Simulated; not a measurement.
Reaction (formal exchange of groups at a C–C bond): `C[C](=O)[GaH2]` + `CC[TeH]` → `CC(C)[TeH]` + `O=[CH][GaH2]`

Isolated molecules relaxed with PBE0-D4/def2-TZVP; ΔE leaves out vibrations. CCSD(T)/CBS is the MP2 limit (def2-TZVPP, def2-QZVPP) plus CCSD(T) − MP2 in def2-TZVPP, frozen cores. Functionals use def2-TZVPP. Elements past krypton have def2 core potentials. For Ga, Te outer-core shells are correlated without core-valence functions, which leaves a few kJ/mol of doubt a bond. Scalar relativity is left out up to krypton.

```tsv
level	ΔE (eV)
r2SCAN-D4	0.44
CCSD/CBS(def2)	0.35
```

Task: What does CCSD(T)/CBS give? (Best estimate.)

Result: the program gave: +0.36 eV. The listed levels differ from it by 0.08, -0.01 eV.

Largest T1 diagnostic among the species: 0.017.

From BLYP to BHLYP (50 % exact exchange), in def2-TZVPP and without D4, ΔE moves by −0.04 eV. Leaving LDA and LC-ωPBE aside and taking each functional with its dispersion term where it has one, the values, not all of them listed here, spread over 0.06 eV, from ωB97M-V to r2SCAN-D4.

CCSD(T)/CBS has its own doubt, a few kJ/mol and more with outer-core shells, so smaller differences from it don't rank the levels.

Wall times of runs on species here (6 to 12 atoms): LC-wPBE/def2-TZVPP single point (2 runs), 2.1 to 3.3 s each on 2 threads; PBE0-D4/def2-TZVP vibrational analysis (4 runs), 58 s to 3 min each on 2 to 4 threads. They ran on Arm Neoverse V1 or Arm Neoverse V2 (where recorded). Some hosts were shared, so the times are rough. The program was a development build.
